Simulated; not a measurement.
Exchange energies: the exact (Fock) value of the Kohn-Sham orbitals and density-functional approximations, as 100 (|E| - |E exact|)/|E exact|, negative where the magnitude is too small. Species: Li [He] 2s1; Xe [Xe]. Calculated with a radial shooting solver on a logarithmic mesh with Libxc functionals: non-relativistic Kohn-Sham, LDA (Slater exchange, Perdew-Wang correlation), spin-polarised, spherical densities, point nucleus. Every spin shell is full or empty, so the densities are truly spherical. Functionals are evaluated on that one density, not self-consistently.

\begin{tabular}{lrr}
functional & Li & Xe \\ \hline
exact (hartree) & -1.75072 & -178.945 \\
LDA & -13.50 & -4.71 \\
PBE & -1.10 & -0.43 \\
RPBE & +0.60 & -0.26 \\
SOGGA & -5.71 & -2.23 \\
G96 & +0.04 & +0.35 \\
EV93 & +4.87 & -0.38 \\
APBE & +0.50 & +0.28 \\
SCAN & +0.15 & +0.15 \\
MS2 & +0.62 & -0.62 \\
\end{tabular}

Time and hardware: of two timed runs behind this, the shorter took 0.12 s of wall time and the longer 0.31 s, on one thread (processor not recorded).
